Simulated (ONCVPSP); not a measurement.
# Rn: what ONCVPSP 4.0.1 does with a changed input

Command:

```bash
oncvpsp.x < Rn.dat > Rn.out
```

Input:

```
# ATOM AND REFERENCE CONFIGURATION
# atsym  z   nc   nv     iexc    psfile
  Rn 86.00   10    5  -001012      cpi
#
#   n    l    f
    1    0    2.00
    2    0    2.00
    2    1    6.00
    3    0    2.00
    3    1    6.00
    3    2   10.00
    4    0    2.00
    4    1    6.00
    4    2   10.00
    4    3   14.00
    5    0    2.00
    5    1    6.00
    5    2   10.00
    6    0    2.00
    6    1    4.00
#
# PSEUDOPOTENTIAL AND OPTIMIZATION
# lmax
    2
#
#   l,   rc,      ep,       ncon, nbas, qcut
    0    1.30    0.00    4    9    7.60
    1    1.35    0.00    5    9   10.70
    2    1.25    0.00    5   10   13.50
#
# LOCAL POTENTIAL
# lloc, lpopt,  rc(5),   dvloc0
    4    5    0.80    1.00
#
# VANDERBILT-KLEINMAN-BYLANDER PROJECTORs
# l, nproj, debl
    0    2    2.70
    1    2    1.00
    2    2    3.30
#
# MODEL CORE CHARGE
# icmod, fcfact, rcfact
    3    2.75    1.70
#
# LOG DERIVATIVE ANALYSIS
# epsh1, epsh2, depsh
  -10.00    5.00    0.04
#
# OUTPUT GRID
# rlmax, drl
    6.00    0.01
#
# TEST CONFIGURATIONS
# ncnf
    4
# nvcnf
#   n    l    f
    5
    5    0    2.00
    5    1    6.00
    5    2   10.00
    6    0    2.00
    6    1    6.00
#
    5
    5    0    2.00
    5    1    6.00
    5    2   10.00
    6    0    2.00
    6    1    5.00
#
    5
    5    0    2.00
    5    1    6.00
    5    2   10.00
    6    0    2.00
    6    1    3.00
#
    5
    5    0    2.00
    5    1    6.00
    5    2    9.00
    6    0    2.00
    6    1    6.00
#
```

This is an input that runs to its end, with one change: psfile typed as cpi. The unchanged file is no sound one. Note: ghosts flagged at negative energy: s at -97.5 eV; GHOST(+) flagged for p at 311.4 eV. A true bound ghost makes a file unfit for plane-wave use.

**Question.** How does the run end?

**Answer.** The program refuses the input: "test_data: psfile must == psp8 or upf or both".

```
ONCVPSP  (Optimized Norm-Conservinng Vanderbilt PSeudopotential)
scalar-relativistic version 4.0.1

test_data: psfile must == psp8 or upf or both
ERROR: test_data found   1 ERROR; stopping
```
